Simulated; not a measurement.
Species: Cm III. Configuration: [Rn] 5f8.

Method: Dirac Kohn-Sham, PBE, spin-unpolarised, spherical densities, point nucleus; open shells are shared between the two j in proportion to 2j + 1; computed with a radial shooting solver on a logarithmic mesh with Libxc functionals.

Energy parts (eV):
| part | energy |
|---|---|
| total | -853507.35 |
| kinetic | 1074933.10 |
| electron-nucleus | -2229377.61 |
| Hartree | 315046.55 |
| exchange-correlation | -14109.39 |

Orbitals (lengths in bohr, moments of r in powers of bohr):
| orbital | occ. | eigenvalue (eV) | <r^2> | small-component weight |
|---|---|---|---|---|
| 1s1/2 | 2 | -128652.1 | 0.0002309 | 1.41e-01 |
| 2s1/2 | 2 | -24431.09 | 0.003379 | 3.36e-02 |
| 2p1/2 | 2 | -23579.83 | 0.002308 | 3.37e-02 |
| 2p3/2 | 4 | -18835.14 | 0.003469 | 2.79e-02 |
| 3s1/2 | 2 | -6259.574 | 0.02191 | 1.16e-02 |
| 3p1/2 | 2 | -5874.595 | 0.01961 | 1.15e-02 |
| 3p3/2 | 4 | -4768.934 | 0.02568 | 9.84e-03 |
| 3d3/2 | 4 | -4173.789 | 0.01916 | 9.74e-03 |
| 3d5/2 | 6 | -3955.331 | 0.02076 | 9.33e-03 |
| 4s1/2 | 2 | -1643.422 | 0.1007 | 4.28e-03 |
| 4p1/2 | 2 | -1468.163 | 0.09996 | 4.17e-03 |
| 4p3/2 | 4 | -1173.729 | 0.1265 | 3.52e-03 |
| 4d3/2 | 4 | -899.2221 | 0.1245 | 3.30e-03 |
| 4d5/2 | 6 | -845.9491 | 0.1327 | 3.15e-03 |
| 4f5/2 | 6 | -484.5081 | 0.1232 | 2.81e-03 |
| 4f7/2 | 8 | -470.1262 | 0.1271 | 2.75e-03 |
| 5s1/2 | 2 | -381.0776 | 0.4213 | 1.43e-03 |
| 5p1/2 | 2 | -310.9897 | 0.4536 | 1.33e-03 |
| 5p3/2 | 4 | -237.7945 | 0.5747 | 1.10e-03 |
| 5d3/2 | 4 | -135.9504 | 0.7116 | 8.89e-04 |
| 5d5/2 | 6 | -125.0692 | 0.7629 | 8.37e-04 |
| 6s1/2 | 2 | -66.2168 | 2.065 | 3.43e-04 |
| 6p1/2 | 2 | -45.8736 | 2.598 | 2.72e-04 |
| 6p3/2 | 4 | -34.4556 | 3.549 | 1.97e-04 |
| 5f5/2 | 3.42857 | -17.4295 | 1.947 | 4.01e-04 |
| 5f7/2 | 4.57143 | -16.1129 | 2.102 | 3.79e-04 |

The highest occupied level is 5f7/2 at -16.113 eV. The density falls to 0.001 e/bohr^3 at r = 3.68 bohr. For comparison, the ionisation energy in NIST's Atomic Spectra Database is 20.1 eV (semi-empirical). In exact Kohn-Sham theory the highest level is minus the ionisation energy, but local and semilocal functionals leave it too shallow, through self-interaction and a potential that decays too fast; potentials with the right tail come closer.

Beside tabulated values, note that spin-unpolarised runs miss the spin-polarisation part of the exchange energy of open shells.

The run behind this needed 0.21 s of wall time on one thread (processor not recorded).
